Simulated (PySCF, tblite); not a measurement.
Isomers of C6H11FO2. Method: GFN2-xTB as coded in tblite; computed harmonic values from a numerical Hessian at the method's own geometry, unscaled. The method is semi-empirical: single wavenumbers can be off by several per cent or more. One conformer each.

Electronic energies: PBE0/pcSseg-1 single points on the GFN2-xTB geometries (PySCF, gas phase).

```tsv
SMILES	electronic energy, lowest = 0 (kJ/mol)
CC[C@@](C)(OC)C(=O)F	3.5
CC[C@@H]1OCC[C@H](F)O1	10.7
COCC(C)(C)C(=O)F	0.0
```

Question: How do GFN2-xTB zero-point energies change the relative energies?

Answer: 
```json
{"SMILES": "COCC(C)(C)C(=O)F", "ZPE (kJ/mol)": "426.5", "of it from modes above 1550 cm⁻¹": "207.8", "electronic (kJ/mol)": "0.0", "with ZPE, lowest = 0 (kJ/mol)": "0.0", "lowest mode (cm⁻¹)": "40", "rings": "0"}
{"SMILES": "CC[C@@](C)(OC)C(=O)F", "ZPE (kJ/mol)": "426.8", "of it from modes above 1550 cm⁻¹": "209.8", "electronic (kJ/mol)": "3.5", "with ZPE, lowest = 0 (kJ/mol)": "3.8", "lowest mode (cm⁻¹)": "52", "rings": "0"}
{"SMILES": "CC[C@@H]1OCC[C@H](F)O1", "ZPE (kJ/mol)": "435.3", "of it from modes above 1550 cm⁻¹": "194.5", "electronic (kJ/mol)": "10.7", "with ZPE, lowest = 0 (kJ/mol)": "19.5", "lowest mode (cm⁻¹)": "69", "rings": "1"}
```

The zero-point energies span 8.8 kJ/mol, from `COCC(C)(C)C(=O)F` to `CC[C@@H]1OCC[C@H](F)O1`. The order is unchanged.

Question: And how do the electronic energies of GFN2-xTB itself compare?

Answer: `COCC(C)(C)C(=O)F` 50.7; `CC[C@@](C)(OC)C(=O)F` 55.9; `CC[C@@H]1OCC[C@H](F)O1` 0.0 kJ/mol, lowest = 0. Against the energies above, taken from the same isomer `COCC(C)(C)C(=O)F`, the largest difference is 61.4 kJ/mol.

Question: What do entropy and thermal enthalpy add at 298.15 K and 1 bar (rigid rotor, harmonic oscillator, one conformer each)?

Answer: 
```
                SMILES  point group  symmetry number  S (J/(mol K))  H − H(0) (kJ/mol)  ZPE + H − H(0) − TS (kJ/mol)
      COCC(C)(C)C(=O)F           C1                1          431.5              31.51                         329.3
  CC[C@@](C)(OC)C(=O)F           C1                1          425.1              31.32                         331.3
CC[C@@H]1OCC[C@H](F)O1           C1                1          387.2              26.03                         345.9
```

Run times: 3 of the runs behind this (PBE0/pcSseg-1 NMR shielding; inputs of 20 atoms) needed 40 s to 1.7 min of wall time each, on one thread (processor not recorded).
